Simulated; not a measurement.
Values are calculated unless marked as measured or tabulated.
Species: the manganese ion Mn+. Configuration: [Ar] 3d5 4s1. Level of theory: scalar-relativistic Kohn-Sham, SCAN, spin-polarised, spherical densities, finite nucleus; open shells are filled with parallel spins first; meta-GGA in the generalised Kohn-Sham scheme; Fermi nuclear charge, rms radius 3.7057 fm (a radial shooting solver on a logarithmic mesh with Libxc functionals).

Unscreened Slater integrals over Kohn-Sham orbitals (hartree). They are taken over the spin-up orbitals.

integral,value
"F0(4s,4s)",0.33498
"F0(4s,3d)",0.41727
"G2(4s,3d)",0.059027
"F0(4s,3p)",0.42962
"G1(4s,3p)",0.027541
"F0(4s,3s)",0.43182
"G0(4s,3s)",0.019441
"F0(3d,3d)",0.79958
"F2(3d,3d)",0.36356
"F4(3d,3d)",0.22499
"F0(3d,3p)",0.88693
"F2(3d,3p)",0.41392
"G1(3d,3p)",0.51383
"G3(3d,3p)",0.30953
"F0(3d,3s)",0.90898
"G2(3d,3s)",0.38848
"F0(3p,3p)",1.0018
"F2(3p,3p)",0.50175
"F0(3p,3s)",1.0295
"G1(3p,3s)",0.68319
"F0(3s,3s)",1.0600

Derived for the open shells (J is the average intra-shell exchange parameter used in DFT+U). 3d: Racah B = F2/49 - 5 F4/441 = 0.004869 hartree, C = 35 F4/441 = 0.01786 hartree, C/B = 3.67, F4/F2 = 0.619, J = (F2 + F4)/14 = 0.04204 hartree.

Timing: the run behind this took 0.19 s (wall time) on one thread (processor not recorded).
